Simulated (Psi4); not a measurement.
H4Al2F2, singlet, at a GFN2-xTB geometry (such geometries of metal compounds can be far from the true shape).

Here is a job for Psi4.
```
memory 2 GB

molecule mol {
0 1
Al    1.401670   -0.001643   -0.008361
Al   -1.401670    0.001643    0.008361
F     0.001292    1.171612   -0.013612
H     2.061320    0.013645    1.370045
H     2.044792   -0.018457   -1.394538
F    -0.001292   -1.171612    0.013612
H    -2.044792    0.018457    1.394538
H    -2.061320   -0.013645   -1.370045
}

set {
  basis def2-tzvp
  reference rks
}

energy('cam-b3lyp')
print_variables()
```

What does this run give for the dipole moment, number of basis functions?


| Property | Value |
|---|---|
| dipole moment | 0.00 D |
| number of basis functions | 160 |

Roughly what does it cost on one core?

around 11 core-seconds (rough).
